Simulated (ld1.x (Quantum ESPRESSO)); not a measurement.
**Po: one change to a TM potential, before and after**

```
Element                 : polonium (Po)
Generator               : ld1.x (Quantum ESPRESSO) 7.5
Type                    : norm-conserving Troullier–Martins (Kleinman–Bylander form)
Functional              : LDA (PZ)
Relativity              : scalar-relativistic
Frozen core             : [Xe] 4f14
Valence charge          : 16
Reference configuration : 5d10 6s2 6p2.5 (charge +1.5)
Partial waves           : 6s (bound): rc 1.55 bohr; 6p (bound): rc 1.75 bohr; 5d (bound): rc 1.20 bohr
Local potential         : all-electron potential smoothed inside 1.20 bohr (lloc = -2)
Core correction         : Bessel-smoothed model core inside 1.20 bohr
```

All-electron outer shells of the reference configuration (LDA (PZ), scalar-relativistic, ld1.x):

```json
{"shell": "5p", "level (eV)": "-119.66", "outermost node (bohr)": "0.47", "outermost maximum (bohr)": "0.83"}
{"shell": "5d", "level (eV)": "-46.64", "outermost node (bohr)": "0.50", "outermost maximum (bohr)": "0.99"}
{"shell": "6s", "level (eV)": "-29.73", "outermost node (bohr)": "0.95", "outermost maximum (bohr)": "1.77"}
{"shell": "6p", "level (eV)": "-17.26", "outermost node (bohr)": "1.10", "outermost maximum (bohr)": "2.19"}
```

Change: wave 5d (bound): rc 1.20 bohr becomes 5d (bound): rc 1.32 bohr.

Cutoffs: the cutoffs (Ry, on a coarse ladder) from which the occupation-weighted sum of valence levels, in a spherical-Bessel basis at the reference potential, stays within 10 and 1 mRy of its value at 400 Ry; they do not see the model core or the augmentation charge, which bear on the density cutoff. Errors are all-electron minus pseudo energies relative to the spin-unpolarised reference configuration.

Question: Predict the effect on cutoff, ghosts and configuration errors.

Answer: The potential gets softer (100 Ry and 140 Ry → 90 Ry and 120 Ry); both files keep a bound ghost (p, s); the errors of the 9 common tests hardly move. A larger radius leaves more room for a smooth pseudo-wave, so fewer plane waves are needed.

| quantity | base | changed |
| --- | --- | --- |
| cutoff, loose | 100 Ry | 90 Ry |
| cutoff, tight | 140 Ry | 120 Ry |
| bound ghosts | s, p | s, p |
| error for 5d10 6s2 6p4, meV [ΔE -17.04 eV] | -28 | -28 |
| error for 5d10 6s2 6p3, meV [ΔE -7.61 eV] | -0.4 | -0.3 |
| error for 5d10 6s2 6p2, meV [ΔE 9.67 eV] | -7.8 | -7.7 |
| error for 5d10 6s2 6p3.5, meV [ΔE -13.25 eV] | -9.8 | -9.8 |
| error for 5d9 6s2 6p5, meV [ΔE 12.24 eV] | -314 | -315 |
| error for 5d10 6s2 6p0, meV [ΔE 70.56 eV] | -33 | -33 |
| error for 5d10 6s2 6p1, meV [ΔE 35.55 eV] | -33 | -33 |
| error for 5d10 6s2 6p2.5 (spin-polarised), meV [ΔE -0.91 eV] | -1.4 | -1.4 |
| error for 5d10 6s2 6p4 (spin-polarised), meV [ΔE -17.48 eV] | -39 | -39 |
| s: phases at 1.89 bohr within 0.05 rad from the reference energy up to (Ry; the scan ends near 5) | 4.5 | 4.5 |
| p: phases at 1.89 bohr within 0.05 rad from the reference energy up to (Ry; the scan ends near 5) | -0.5 | -0.5 |
| d: phases at 1.89 bohr within 0.05 rad from the reference energy up to (Ry; the scan ends near 5) | 3.0 | 2.9 |

 A true bound ghost makes a file unfit for plane-wave use even where its test errors are small: the radial tests pick states by their node count and pass the ghost by.

The phases are scanned on a grid, which can step over a narrow ghost, so a range of agreement may be shorter than given.

Run times: two timed runs behind this took 2.5 s of wall time each, on one thread (processor not recorded).
